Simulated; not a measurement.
Cost against result

Saddle point of CH11F2NO2Si2, closed shell (CH₆F₂OSi₂ ([CH3][Si]([F])([F])[O][SiH3]) + H₂O + NH₃ → CH₅F₂NSi ([CH3][Si]([NH2])([F])[F]) + SiH₄O ([OH][SiH3]) + H₂O; bonds formed: O2–H9, H7–O10; dative contacts that become bonds: Si1–N8; bonds broken: Si1–O2, H7–N8, H9–O10), PBE0-D4/def2-TZVP structure:

Si1  (0.381, 0.769, 0.856)
O2  (0.028, -0.858, -0.174)
Si3  (0.827, -2.303, -0.075)
F4  (1.121, -0.224, 1.889)
F5  (0.521, 2.089, 1.829)
C6  (1.273, 1.452, -0.625)
H7  (-1.897, 0.468, -0.275)
N8  (-1.436, 0.850, 0.917)
H9  (-0.920, -0.673, -0.859)
O10  (-1.990, -0.218, -1.224)
H11  (0.481, -3.035, 1.168)
H12  (0.400, -3.112, -1.248)
H13  (2.292, -2.081, -0.138)
H14  (0.626, 1.465, -1.506)
H15  (1.640, 2.462, -0.442)
H16  (2.120, 0.807, -0.873)
H17  (-1.737, 1.741, 1.295)
H18  (-1.802, 0.128, 1.532)
H19  (-1.929, 0.273, -2.047)
(Å)

Barriers are electronic and count from the start structure reached by relaxing down the imaginary mode.

Computed with an electronic-structure code (basis: as named in each row); correlated methods freeze the cores. B3LYP uses VWN-RPA correlation. Extrapolation: Hartree–Fock as exp(−7.88 √X), correlation as X^−2.97.

Times are rough, for one single point on 4 threads of a shared host (AMD EPYC 7R13), with one NVIDIA H100 (or a share of it) where marked.

The estimate by CCSD(T) at an estimated basis limit (MP2 extrapolated from triple and quadruple zeta, plus CCSD(T) − MP2 in triple zeta) is 28.79 kcal/mol.

| method | basis | time (s) | barrier (kcal/mol) | method less estimate |
| --- | --- | --- | --- | --- |
| HF | STO-3G | under 1 | 7.99 | -20.80 |
| PBE-D4 | STO-3G | 2 | -32.88 | -61.67 |
| SPW92 | def2-SVP | 2 | 5.87 | -22.91 |
| SPW92 | def2-TZVPP | 3 (H100) | 11.30 | -17.49 |
| CCSD(T) | def2-SVP | 3 (H100) | 26.36 | -2.42 |
| PBE-D4 | def2-TZVPP | 3 (H100) | 20.06 | -8.72 |
| B3LYP-D4 | def2-TZVPP | 3 (H100) | 25.88 | -2.91 |
| BLYP-D4 | def2-TZVPP | 3 (H100) | 23.29 | -5.50 |
| BHLYP-D4 | def2-TZVPP | 4 (H100) | 30.55 | 1.76 |
| B3LYP-D4 | 6-31G | 4 | 12.56 | -16.23 |
| PBE-QIDH | def2-TZVPP | 4 (H100) | 26.46 | -2.32 |
| B2PLYP | def2-TZVPP | 4 (H100) | 27.37 | -1.42 |
| PBE0-D4 | def2-TZVPP | 4 (H100) | 23.77 | -5.02 |
| PBE-D4 | def2-SVP | 4 | 14.87 | -13.92 |
| CAM-B3LYP-D4 | def2-TZVPP | 4 (H100) | 25.78 | -3.01 |
| r2SCAN-D4 | def2-TZVPP | 4 (H100) | 22.95 | -5.83 |
| r2SCAN0-D4 | def2-TZVPP | 4 (H100) | 25.50 | -3.28 |
| wB97M-V | def2-TZVPP | 4 (H100) | 27.31 | -1.48 |
| wB97X-V | def2-TZVPP | 5 (H100) | 27.02 | -1.77 |
| PBE0-D4 | def2-SVP | 6 | 19.14 | -9.65 |
| RPA on PBE | def2-TZVPP | 6 (H100) | 28.12 | -0.66 |
| B97M-V | def2-TZVPP | 6 (H100) | 29.42 | 0.63 |
| MP2 | def2-QZVPP | 7 (H100) | 26.75 | -2.04 |
| wB97M-V | def2-SVP | 13 | 21.94 | -6.84 |
| CCSD(T) | def2-TZVPP | 30 (H100) | 28.42 | -0.36 |

All methods are single points on the PBE0-D4 structures; a negative value means that the method puts the saddle structure below the start.

T1 diagnostic: at most 0.012.

Labels in which every atom is bracketed show which atoms are joined, not bond orders.
